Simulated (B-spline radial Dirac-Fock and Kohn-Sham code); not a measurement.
Level of theory: ΔSCF Dirac-Fock with Breit, self-energy and vacuum polarisation, finite nucleus, configuration average; a radial B-spline solver. Free atoms and ions in their tabulated ground configurations, energies from the vacuum level.

**Question.** Order these levels by binding energy, lowest first.
A. Hg⁷⁺ 5p3/2
B. Co⁷⁺ 3p3/2
C. Br³⁺ 3d3/2
D. Er⁶⁺ 5p
E. Mo 3d5/2
F. U³⁺ 5d3/2

**Answer.** D (109.7 eV), C (118.6 eV), F (136.3 eV), A (176.5 eV), B (215.2 eV), E (234.7 eV).

**Question.** Order these levels by binding energy, lowest first.
A. Ru 2s
B. Bi⁷⁺ 3s
C. Cf 3d3/2
D. At⁵⁺ 3s
E. Re⁶⁺ 3p3/2
F. Dy 3s

**Answer.** F (2051.8 eV), E (2465.3 eV), A (3238.8 eV), B (4115.9 eV), D (4385.6 eV), C (4490.3 eV).

**Question.** Order these levels by binding energy, lowest first.
A. Yb⁶⁺ 4d3/2
B. Db⁴⁺ 5p1/2
C. Re³⁺ 4d5/2
D. Hg⁺ 4d3/2
E. Th 4f7/2
F. Db 5p3/2

**Answer.** A (297.8 eV), C (305.3 eV), E (344.2 eV), F (350.7 eV), D (398.0 eV), B (526.0 eV).

**Question.** Order these levels by binding energy, lowest first.
A. Dy⁴⁺ 5p3/2
B. W 5s
C. Ag⁺ 4p1/2
D. Po²⁺ 5p3/2
E. In⁵⁺ 4d
F. Gd³⁺ 5p3/2

**Answer.** F (55.87 eV), A (73.71 eV), C (82.47 eV), B (89.76 eV), E (91.61 eV), D (133.7 eV).

Values without a named source are computed, but for edge energies of neutral atoms, which are taken from tables.
